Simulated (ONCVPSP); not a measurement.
## Logarithmic derivatives: plutonium, ONCV

| Quantity | Value |
| --- | --- |
| Element | plutonium (Pu) |
| Generator | ONCVPSP 4.0.1 |
| Type | optimised norm-conserving Vanderbilt (ONCV) |
| Functional | PBE |
| Relativity | scalar-relativistic |
| Frozen core | [Xe] 4f14 5d10 6s2 |
| Valence charge | 14 |
| Reference configuration | 5f6 6p6 6d1 7s1 |
| Partial waves | 7s: rc 3.80 bohr, ncon 4, nbas 8, qcut 1.9 1/bohr, 1 projector; 6p: rc 2.45 bohr, ncon 4, nbas 8, qcut 6.4 1/bohr, 2 projectors, debl 0.8 Ha; 6d: rc 3.75 bohr, ncon 3, nbas 7, qcut 3.9 1/bohr, 2 projectors, debl 1.5 Ha; 5f: rc 1.50 bohr, ncon 3, nbas 8, qcut 10.8 1/bohr, local |
| Local potential | the f channel |
| Core correction | Teter function, fcfact 1.5, rcfact 1.8 |

In the p channel the program set the typed energies aside and used -0.806, 0.250 Ha.

The phase is arctan(r·R′/R) of the radial function R(r), unwrapped; energies in Ha, scanned from -2 to 5 Ha. A pole is an energy at which the radial function vanishes at the test radius. The pseudo phase is shifted by a multiple of π to meet the all-electron one at the reference energy, and phase errors are pseudo minus all-electron; the curves can meet again beyond the range given. Levels narrower than the energy grid can be missing from the lists of poles. Where the grid stepped over a known ghost or core level, its pole and its step of π were put in at the level’s energy.

```csv
channel,radius (bohr),reference energy (Ha),"poles, all-electron","poles, pseudo",unbroken range about the reference energy with phases within 0.05 rad,phase error 1 Ha above the reference energy (rad)
s,3.86,-0.14,"-1.79, 0.34, 2.47","0.30, 1.43, 3.81",-1.8 to 0.5,-2.042
p,2.48,-0.81,"-0.42, 4.11","-0.88, -0.42, 4.08",above -0.9,+0.000
d,3.82,-0.04,"0.17, 1.78, 4.39","0.17, 1.79, 4.47",below 2.7,+0.001
f,1.52,-0.06,1.19,1.25,below 2.6,+0.009
```

Note: ghosts flagged at negative energy: s at -372.1 eV, s at -90.7 eV, p at -24.0 eV; GHOST(+) flagged for d at 388.7 eV. A true bound ghost makes a file unfit for plane-wave use.

Phases in the d channel:

```csv
E (Ha),all-electron,pseudo
-1.98,1.417,1.417
-1.80,1.409,1.409
-1.62,1.398,1.398
-1.44,1.385,1.385
-1.26,1.369,1.369
-1.08,1.348,1.348
-0.90,1.319,1.319
-0.72,1.276,1.276
-0.54,1.202,1.202
-0.36,1.035,1.035
-0.18,0.319,0.320
0.00,-1.227,-1.227
0.18,-1.583,-1.583
0.36,-1.767,-1.767
0.54,-2.033,-2.031
0.72,-2.956,-2.947
0.90,-4.144,-4.141
1.08,-4.447,-4.447
1.26,-4.565,-4.565
1.44,-4.631,-4.631
1.62,-4.678,-4.678
1.80,-4.715,-4.715
1.98,-4.752,-4.751
2.16,-4.791,-4.790
2.34,-4.844,-4.840
2.52,-4.933,-4.920
2.70,-5.153,-5.098
2.88,-6.231,-5.843
3.06,-7.387,-7.249
3.24,-7.620,-7.573
3.42,-7.708,-7.682
3.60,-7.756,-7.738
3.78,-7.787,-7.774
3.96,-7.811,-7.800
4.14,-7.830,-7.821
4.32,-7.848,-7.839
4.50,-7.864,-7.857
4.68,-7.880,-7.875
4.86,-7.898,-7.896
```

The phases are scanned on a grid, which can step over a narrow ghost, so a range of agreement may be shorter than given.

Cost: the ONCVPSP run behind this took 19 s of wall time on one thread (processor not recorded).
